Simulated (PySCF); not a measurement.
# Electron correlation in Th⁴⁺ (thorium, charge +4)

Starting occupation: [Rn]. Computed with PySCF 2.14 in dyall-v2z with one added diffuse shell each of s, p, d, f, g type (27s24p18d12f3g, 300 functions), with X2C-1e with screened-nucleus spin-orbit coupling, Gaussian nucleus. Frozen: [Xe] 4f14; 18 electrons correlated; the 212 highest virtual spinors left out.

MP2 pair energies summed by pair of shells (mhartree):

```csv
pair,energy,share (%)
5d3/2-5d5/2,-139.83,20.6
5d5/2-5d5/2,-103.19,15.2
5d5/2-6p3/2,-75.40,11.1
6p3/2-6p3/2,-53.89,7.9
6p1/2-6p3/2,-47.41,7.0
5d3/2-6p3/2,-46.09,6.8
5d3/2-5d3/2,-44.99,6.6
5d5/2-6p1/2,-40.74,6.0
5d5/2-6s1/2,-28.51,4.2
5d3/2-6p1/2,-27.16,4.0
6p3/2-6s1/2,-24.13,3.6
5d3/2-6s1/2,-18.20,2.7
6p1/2-6s1/2,-12.13,1.8
6p1/2-6p1/2,-12.04,1.8
6s1/2-6s1/2,-6.00,0.9
```

Total MP2 correlation energy: -679.70 mhartree.

The virtual space was cut to 108 spinors, which keep -648.25 of the -679.70 mhartree of MP2 correlation.

```
  level  correlation energy (mhartree)
   CCSD                        -600.37
    (T)                         -10.65
CCSD(T)                        -611.02
```

Diagnostics: T1 = 0.0022, largest double amplitude 0.034.

Cost of the coupled-cluster step: 1300 s of wall time on 8 threads of Intel(R) Xeon(R) Platinum 8259CL CPU @ 2.50GHz (shared host), for 18 occupied and 108 virtual spinors.

The coupled-cluster values are those of the cut space; adding the MP2 remainder, -31.45 mhartree, estimates the full space.

This basis was not built for core-valence correlation, so the inner-shell part is incomplete.
